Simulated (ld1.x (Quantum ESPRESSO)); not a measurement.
# lead (Pb): RRKJ pseudisation with PBE, scalar-relativistic reference atom.

ld1.x (Quantum ESPRESSO) 7.5 input, shortened:

```
&input
   title='Pb', zed=82., rel=1, dft='PBE', iswitch=3,
   config='[Xe] 4f14 5d10 6s2 6p2'
 /
 &inputp
   pseudotype=2, tm=.false., lloc=-1, rcloc=1.95,
   nlcc=.true., new_core_ps=.true., rcore=0.90
 /
3
6S  1  0   2.00   0.00  2.00  2.00  0.0
5P  2  1   6.00   0.00  1.05  1.05  0.0
5D  3  2  10.00   0.00  1.40  1.40  0.0
 &test
   configts(1)='5p6 5d10 6s2 6p2'
 /
```

Occupied shells without a wave of their own: 6p. They enter only through the test configuration that unscreens the potential, and ld1.x also counts them in the model core charge.

Q: Does the generator finish with these settings?

A: No. ld1.x (Quantum ESPRESSO) 7.5 stopped with "compute_chi: n is too large": the Bessel-function wave could not be built (negative determinant in compute_phi), and the routine for χ then failed on it.

The calculation behind this lasted 0.12 s of wall time on one thread (processor not recorded).
